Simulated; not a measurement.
Program: an electronic-structure code. Geometries: PBE0-D4/def2-TZVP. ΔE: electronic, gas phase. CCSD(T)/CBS adds triple-zeta CCSD(T) − MP2 to the extrapolated MP2 energy (def2 sets, frozen cores). Functionals use def2-TZVPP. For Br outer-core shells are correlated without core-valence functions, which leaves a few kJ/mol of doubt a bond. Scalar relativity is left out up to krypton. Close contacts that the SMILES don't draw, and that count in the energies: Br···B 2.66 Å in `B[SiH](F)Br`.

Reaction (formal exchange of groups at a B–N bond): `BN=CC` + `C[SiH](F)Br` → `B[SiH](F)Br` + `C/C=N/C`

| level | ΔE (eV) | difference from CCSD(T)/CBS |
| --- | --- | --- |
| LDA (SPW92) | 2.27 | 0.04 |
| r2SCAN0-D4 | 2.29 | 0.06 |
| BLYP | 2.29 | 0.06 |
| BHLYP | 2.32 | 0.09 |
| HF/def2-TZVPP | 2.28 | 0.05 |
| CCSD/def2-TZVPP | 2.21 | -0.02 |
| MP2/def2-QZVPP | 2.29 | 0.06 |
| SCS-MP2/def2-QZVPP | 2.26 | 0.03 |
| HF/CBS(def2) | 2.29 | 0.06 |
| CCSD/CBS(def2) | 2.24 | 0.01 |
| CCSD(T)/CBS | 2.23 | 0 |

Largest T1 diagnostic among the species: 0.015.

From BLYP to BHLYP (50 % exact exchange), in def2-TZVPP and without D4, ΔE moves by +0.04 eV. Leaving LDA and LC-ωPBE aside and taking each functional with its dispersion term where it has one, the values, not all of them listed here, spread over 0.20 eV, from revPBE-D4 to CAM-B3LYP-D4. LDA lies +0.08 eV from PBE without D4.

CCSD(T)/CBS has its own doubt, a few kJ/mol and more with outer-core shells, so smaller differences from it don't rank the levels.

Wall-clock times of runs on species here (7 to 11 atoms): revPBE-D4/def2-TZVPP single point (4 runs), 1.6 to 2.8 s each; PBE0-D4/def2-TZVPP single point (4 runs), 2 to 4.2 s each; MP2/def2-QZVPP single point (4 runs), 14 to 30 s each; PBE0-D4/def2-TZVP vibrational analysis (4 runs), 1.7 to 2.5 min each. They ran on 2 to 4 threads of various Arm Neoverse and Intel Xeon processors. The hosts were shared, and the program was a development build.
